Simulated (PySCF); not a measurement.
Isomers of C4H8FNSi2, mass 145.018 u with the commonest isotopes. Theory: PySCF, PBE0-D3(BJ)/def2-SVP geometry optimisation, gas phase. One conformer each, none proved a minimum here; rigid rotors.

**Question.** Order these by dipole moment, largest first.
A. `[CH:1]#[C:2][Si@@H:3]1[CH2:4][C@@H:5]([F:6])[SiH2:7][NH:8]1` with C2–Si3–C4–C5 -87°, Si3–C4–C5–F6 -164°, C4–C5–Si7–N8 31°, C5–Si7–N8–Si3 -9°
B. `[N:1]#[C:2][Si@@H:3]1[SiH2:4][CH2:5][CH2:6][C@H:7]1[F:8]` with C2–Si3–Si4–C5 -108°, Si3–Si4–C5–C6 25°, Si4–C5–C6–C7 -52°, C5–C6–C7–F8 -61°
C. `[N:1]#[C:2][C@@H:3]1[CH2:4][SiH2:5][SiH2:6][C@@H:7]1[F:8]` with C2–C3–C4–Si5 -178°, C3–C4–Si5–Si6 24°, C4–Si5–Si6–C7 3°, Si5–Si6–C7–F8 86°
D. `[CH3:1][C@@H:2]1[SiH2:3][C@@H:4]([F:5])[Si@H:6]1[C:7]#[N:8]` with C1–C2–Si3–C4 -96°, C2–Si3–C4–F5 -148°, Si3–C4–Si6–C7 -89°, C1–C2–Si6–C4 97°

**Answer.** D (4.82 D), C (4.18 D), B (3.00 D), A (2.23 D).

**Question.** Order these by rotational constant B, largest first.
A. `[N:1]#[C:2][Si@@H:3]1[SiH2:4][CH2:5][CH2:6][C@H:7]1[F:8]` with C2–Si3–Si4–C5 -108°, Si3–Si4–C5–C6 25°, Si4–C5–C6–C7 -52°, C5–C6–C7–F8 -61°
B. `[CH3:1][C@@H:2]1[SiH2:3][C@@H:4]([F:5])[Si@H:6]1[C:7]#[N:8]` with C1–C2–Si3–C4 -96°, C2–Si3–C4–F5 -148°, Si3–C4–Si6–C7 -89°, C1–C2–Si6–C4 97°
C. `[CH:1]#[C:2][Si@@H:3]1[CH2:4][C@@H:5]([F:6])[SiH2:7][NH:8]1` with C2–Si3–C4–C5 -87°, Si3–C4–C5–F6 -164°, C4–C5–Si7–N8 31°, C5–Si7–N8–Si3 -9°
D. `[N:1]#[C:2][C@@H:3]1[CH2:4][SiH2:5][SiH2:6][C@@H:7]1[F:8]` with C2–C3–C4–Si5 -178°, C3–C4–Si5–Si6 24°, C4–Si5–Si6–C7 3°, Si5–Si6–C7–F8 86°

**Answer.** B (1230 MHz), A (1152 MHz), D (1060 MHz), C (957.9 MHz).

**Question.** Order these by rotational constant A, smallest first.
A. `[N:1]#[C:2][Si@@H:3]1[SiH2:4][CH2:5][CH2:6][C@H:7]1[F:8]` with C2–Si3–Si4–C5 -108°, Si3–Si4–C5–C6 25°, Si4–C5–C6–C7 -52°, C5–C6–C7–F8 -61°
B. `[CH3:1][C@@H:2]1[SiH2:3][C@@H:4]([F:5])[Si@H:6]1[C:7]#[N:8]` with C1–C2–Si3–C4 -96°, C2–Si3–C4–F5 -148°, Si3–C4–Si6–C7 -89°, C1–C2–Si6–C4 97°
C. `[CH:1]#[C:2][Si@@H:3]1[CH2:4][C@@H:5]([F:6])[SiH2:7][NH:8]1` with C2–Si3–C4–C5 -87°, Si3–C4–C5–F6 -164°, C4–C5–Si7–N8 31°, C5–Si7–N8–Si3 -9°

**Answer.** B (1641 MHz), A (1815 MHz), C (2303 MHz).

```tsv
SMILES	point group	Ia (u·Å²)	Ib (u·Å²)	Ic (u·Å²)	κ	μa (D)	μb (D)	μc (D)
C#C[Si@@H]1C[C@@H](F)[SiH2]N1	C1	219.43	527.58	618.84	-0.81	1.95	1.01	0.34
N#C[C@@H]1C[SiH2][SiH2][C@@H]1F	C1	222.99	476.57	598.25	-0.70	3.92	0.48	1.37
N#C[Si@@H]1[SiH2]CC[C@H]1F	C1	278.45	438.70	552.02	-0.47	2.95	0.55	0.00
C[C@@H]1[SiH2][C@@H](F)[Si@H]1C#N	C1	308.04	410.74	551.35	-0.13	4.57	0.47	1.44
```

Timing: 4 timed runs behind this (PBE0-D3(BJ)/def2-SVP geometry optimisation; inputs of 16 atoms) took 72 s to 1.7 min of wall time each, on one thread of AMD EPYC 9R45 or Intel Xeon Platinum 8488C (where recorded). Some hosts were shared with other jobs, which can slow a run.
